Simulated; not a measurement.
All-electron atom: Pm I in [Xe] 4f5 6s2.

Method: non-relativistic Kohn-Sham, PBE, spin-unpolarised, spherical densities, point nucleus; relativity is left out, which matters for an element this heavy; computed with a radial shooting solver on a logarithmic mesh with Libxc functionals.

Energy parts (Ry):
total: -19315.3609
kinetic: 19309.2866
electron-nucleus: -45796.9129
Hartree: 7613.1551
exchange-correlation: -440.8897

Orbitals (lengths in bohr, moments of r in powers of bohr):
orbital  occ.  eigenvalue (Ry)      <r>      <r^2>
1s          2        -3128.831  0.02488  0.0008276
2s          2        -492.3015   0.1062    0.01324
2p          6        -467.0577  0.09017   0.009866
3s          2        -106.9587   0.2760    0.08681
3p          6        -95.88179   0.2657    0.08166
3d         10        -75.25195   0.2370    0.06599
4s          2        -20.91052   0.6259     0.4417
4p          6        -16.67916   0.6429     0.4697
4d         10         -9.20100   0.6877     0.5485
5s          2         -2.73873    1.529      2.628
5p          6         -1.62927    1.732      3.411
4f          5         -0.38436   0.9868      1.319
6s          2         -0.24577    4.619      24.17
5d          0         -0.17602    3.115      12.05
6p          0         -0.09943    6.077      42.27

The highest occupied level is 6s at -3.344 eV. For comparison, the ionisation energy in NIST's Atomic Spectra Database is 5.582 eV (measured). In exact Kohn-Sham theory the highest level is minus the ionisation energy, but local and semilocal functionals leave it too shallow, through self-interaction and a potential that decays too fast; potentials with the right tail come closer. The electron density at the nucleus is 1.613e+05 e/bohr^3. Virial ratio -V/T = 2.00031. The density falls to 0.001 e/bohr^3 at r = 5.43 bohr.

Beside tabulated values, note that spin-unpolarised runs miss the spin-polarisation part of the exchange energy of open shells.

Run time: the run behind this took 0.17 s (wall time) on one thread (processor not recorded).
